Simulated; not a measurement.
Correlation energies from several functionals, in hartree. Species: Re [Xe] 4f14 5d5 6s2; Ca2+ [Ar]; Li+ [He]. All-electron calculation, non-relativistic Kohn-Sham, LDA (Slater exchange, Perdew-Wang correlation), spin-polarised, spherical densities, point nucleus. Program: a radial shooting solver on a logarithmic mesh with Libxc functionals. Every spin shell is full or empty, so the densities are truly spherical. Functionals are evaluated on that one density, not self-consistently.

| functional | Re | Ca2+ | Li+ |
|---|---|---|---|
| PW92 | -7.6682 | -1.5123 | -0.13364 |
| VWN5 | -7.7004 | -1.5193 | -0.13428 |
| PZ | -7.6681 | -1.5095 | -0.13302 |
| Wigner | -3.9498 | -0.94677 | -0.10126 |
| LYP | -3.9935 | -0.78880 | -0.047561 |
| PW91 | -4.8061 | -0.81093 | -0.049967 |
| revTPSS | -4.5131 | -0.75963 | -0.048015 |
| r2SCAN | -4.5570 | -0.73188 | -0.040184 |
| B95 | -5.5429 | -0.87844 | -0.049754 |

Cost: 3 timed runs behind this needed 0.05 to 0.23 s of wall time each, on one thread (processor not recorded).
